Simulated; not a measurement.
Neutral roentgenium, 111 electrons, occupied as [Rn] 5f14 6d10 7s1 (a chosen configuration; the ground configuration is not known).

All-electron calculation, scalar-relativistic Kohn-Sham, r2SCAN, spin-polarised, spherical densities, finite nucleus; open shells are filled with parallel spins first (spin-orbit coupling, left out, can overturn this in heavy ions); meta-GGA in the generalised Kohn-Sham scheme; Fermi nuclear charge, rms radius 6.05 fm (estimated from 0.836 A^(1/3) + 0.57 fm). Program: a radial shooting solver on a logarithmic mesh with Libxc functionals.

Energy parts (eV):
| part | energy |
|---|---|
| total | -1245929.80 |
| kinetic | 1635951.84 |
| electron-nucleus | -3309233.49 |
| Hartree | 445595.36 |
| exchange-correlation | -18243.51 |

Orbitals (lengths in bohr, moments of r in powers of bohr; r(90%) holds 90 % of the orbital's charge):
\begin{tabular}{lrrrrrr}
orbital & occ. & eigenvalue (eV) & <1/r> & <r> & r(90%) & <r^2> \\ \hline
1s up & 1 & -187667.2 & 182.8 & 0.009981 & 0.0190 & 0.0001452 \\
1s down & 1 & -187667.2 & 182.8 & 0.009981 & 0.0190 & 0.0001452 \\
2s up & 1 & -38070.46 & 43.18 & 0.04189 & 0.0663 & 0.002113 \\
2s down & 1 & -38070.45 & 43.18 & 0.04189 & 0.0663 & 0.002113 \\
2p up & 3 & -28789.67 & 30.99 & 0.04205 & 0.0692 & 0.002181 \\
2p down & 3 & -28789.67 & 30.99 & 0.04205 & 0.0692 & 0.002181 \\
3s up & 1 & -10190.17 & 15.42 & 0.1093 & 0.161 & 0.01373 \\
3s down & 1 & -10190.16 & 15.42 & 0.1093 & 0.161 & 0.01373 \\
3p up & 3 & -7705.579 & 12.13 & 0.1187 & 0.178 & 0.01639 \\
3p down & 3 & -7705.570 & 12.13 & 0.1187 & 0.178 & 0.01639 \\
3d up & 5 & -6162.848 & 10.92 & 0.1095 & 0.169 & 0.01400 \\
3d down & 5 & -6162.841 & 10.92 & 0.1095 & 0.169 & 0.01400 \\
4s up & 1 & -2898.141 & 6.737 & 0.2332 & 0.333 & 0.06138 \\
4s down & 1 & -2898.124 & 6.737 & 0.2332 & 0.333 & 0.06138 \\
4p up & 3 & -2092.534 & 5.512 & 0.2608 & 0.376 & 0.07726 \\
4p down & 3 & -2092.513 & 5.512 & 0.2608 & 0.376 & 0.07726 \\
4d up & 5 & -1502.852 & 4.929 & 0.2696 & 0.397 & 0.08346 \\
4d down & 5 & -1502.831 & 4.929 & 0.2696 & 0.397 & 0.08346 \\
4f up & 7 & -951.9319 & 4.565 & 0.2564 & 0.390 & 0.07580 \\
4f down & 7 & -951.9140 & 4.565 & 0.2564 & 0.390 & 0.07580 \\
5s up & 1 & -739.6618 & 3.167 & 0.4630 & 0.650 & 0.2395 \\
5s down & 1 & -739.6491 & 3.167 & 0.4629 & 0.650 & 0.2395 \\
5p up & 3 & -474.5520 & 2.604 & 0.5338 & 0.755 & 0.3195 \\
5p down & 3 & -474.5336 & 2.604 & 0.5337 & 0.755 & 0.3194 \\
5d up & 5 & -260.6294 & 2.225 & 0.6028 & 0.868 & 0.4114 \\
5d down & 5 & -260.5930 & 2.225 & 0.6028 & 0.868 & 0.4114 \\
6s down & 1 & -127.4704 & 1.432 & 0.9548 & 1.35 & 1.017 \\
6s up & 1 & -127.4704 & 1.432 & 0.9547 & 1.35 & 1.017 \\
5f up & 7 & -63.9883 & 1.780 & 0.7298 & 1.10 & 0.6214 \\
5f down & 7 & -63.9501 & 1.780 & 0.7298 & 1.10 & 0.6213 \\
6p up & 3 & -57.3920 & 1.091 & 1.204 & 1.73 & 1.629 \\
6p down & 3 & -57.3763 & 1.093 & 1.201 & 1.72 & 1.617 \\
7s up & 1 & -9.0546 & 0.5007 & 2.542 & 3.74 & 7.334 \\
7s down & 0 & -7.8209 & 0.4985 & 2.568 & 3.81 & 7.532 \\
6d up & 5 & -6.7722 & 0.7023 & 1.860 & 2.88 & 4.097 \\
6d down & 5 & -6.2501 & 0.7125 & 1.835 & 2.84 & 3.991 \\
\end{tabular}

The highest occupied level is 6d down at -6.250 eV. The configuration is held as typed, so some empty levels lie below it. Spin moment in Bohr magnetons: 1. The density falls to 0.001 e/bohr^3 at r = 4.32 bohr. The electron density at the nucleus is 3.695e+07 e/bohr^3 (large components only). Summed over all electrons, <r^2> = 77.52 bohr^2, which gives a Langevin (diamagnetic) susceptibility term of -61.4 x 10^-6 cm^3/mol.

The calculation behind this took 0.43 s on one thread of Arm Neoverse N1. The host was shared with other jobs, which can slow a run.
